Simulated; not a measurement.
Species: At II. Configuration: [Hg] 6p4. All-electron calculation, scalar-relativistic Kohn-Sham, exchange-only PBE, spin-polarised, spherical densities, point nucleus; open shells are filled with parallel spins first (spin-orbit coupling, left out, can overturn this in heavy ions). Program: a radial shooting solver on a logarithmic mesh with Libxc functionals.

Normalised radial functions P(r) = r R(r), r in bohr:

r	5d up	6p down
0.003003	0.0003	0.0069
0.003552	0.0004	0.0090
0.004168	0.0007	0.0115
0.004891	0.0010	0.0148
0.005786	0.0016	0.0191
0.00679	0.0024	0.0242
0.007968	0.0036	0.0305
0.009426	0.0056	0.0385
0.01106	0.0084	0.0477
0.01298	0.0126	0.0582
0.01536	0.0190	0.0705
0.01802	0.0280	0.0829
0.02115	0.0406	0.0951
0.02502	0.0593	0.1061
0.02936	0.0835	0.1128
0.03445	0.1153	0.1131
0.04075	0.1576	0.1036
0.04782	0.2061	0.0824
0.05612	0.2604	0.0479
0.06639	0.3178	-0.0017
0.0779	0.3635	-0.0566
0.09142	0.3874	-0.1098
0.1081	0.3722	-0.1495
0.1269	0.3044	-0.1568
0.1489	0.1766	-0.1233
0.1762	-0.0152	-0.0434
0.2067	-0.2268	0.0604
0.2426	-0.4218	0.1612
0.287	-0.5490	0.2229
0.3368	-0.5456	0.2075
0.3952	-0.3968	0.1109
0.4675	-0.1005	-0.0532
0.5487	0.2604	-0.2178
0.6439	0.6210	-0.3303
0.7616	0.9158	-0.3410
0.8938	1.0609	-0.2319
1.049	1.0595	-0.0280
1.241	0.9293	0.2333
1.456	0.7348	0.4661
1.709	0.5245	0.6345
2.021	0.3293	0.7146
2.372	0.1884	0.6985
2.784	0.0950	0.6125
3.293	0.0398	0.4800
3.864	0.0147	0.3447
4.535	0.0045	0.2231
5.364	0.0010	0.1239
6.295	0.0002	0.0609
7.387	0.0000	0.0253
8.738	0.0000	0.0082
10.25	0.0000	0.0022
12.03	0.0000	0.0005
14.24	0.0000	0.0001
16.71	0.0000	0.0000

5d up: eigenvalue -47.397 eV, 2 radial nodes at r = 0.174, 0.490 bohr, <r> = 1.13 bohr, 90 % of the charge inside 1.67 bohr. 6p down: eigenvalue -12.591 eV, 4 radial nodes at r = 0.0660, 0.189, 0.445, 1.07 bohr, <r> = 2.53 bohr, 90 % of the charge inside 3.77 bohr.

Time and hardware: the calculation behind this took 0.35 s of wall time on one thread (processor not recorded).
